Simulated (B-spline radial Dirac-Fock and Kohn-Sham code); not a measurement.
**Radiative decay of the L1 hole in Bk³⁺**

System: berkelium as Bk³⁺, configuration [Rn] 5f8, inside a Watson sphere of charge -3 and radius 2.7 Å (a model of the Madelung potential; inside it an electron's potential energy is raised by 16.0 eV).

Level of theory: one-electron (LDA, Dirac) transition rates at Dirac-Fock energies; a radial atomic solver.

```csv
line,multipole,energy (eV),width (meV),share (%)
L1-L3,E1,5831.9,238,7.37
Lβ4 (L1-M2),E1,19118.6,1150,35.7
Lβ3 (L1-M3),E1,20281.1,872,27.0
L1-M4,E2,20911.0,59.8,1.85
L1-M5,E2,21136.7,88.7,2.75
Lγ2 (L1-N2),E1,23698.0,316,9.79
Lγ3 (L1-N3),E1,24011.8,282,8.74
L1-N4,E2,24306.8,10.5,0.324
L1-N5,E2,24363.4,16.9,0.522
L1-O2,E1,24938.6,82.0,2.54
Lγ4 (L1-O3),E1,25016.3,74.6,2.31
L1-O4,E2,25132.0,2.06,0.0639
L1-O5,E2,25143.7,3.37,0.104
L1-P2,E1,25236.3,14.9,0.463
L1-P3,E1,25249.9,12.7,0.394
```

The listed lines hold 100.0 % of the radiative rate. The radiative width is 3.23 eV in the length form and 3.26 eV in the velocity form; the two differ because the transition energies are not eigenvalue differences of the potential that gave the orbitals.

Values without a named source are computed, but for edge energies of neutral atoms, which are taken from tables.
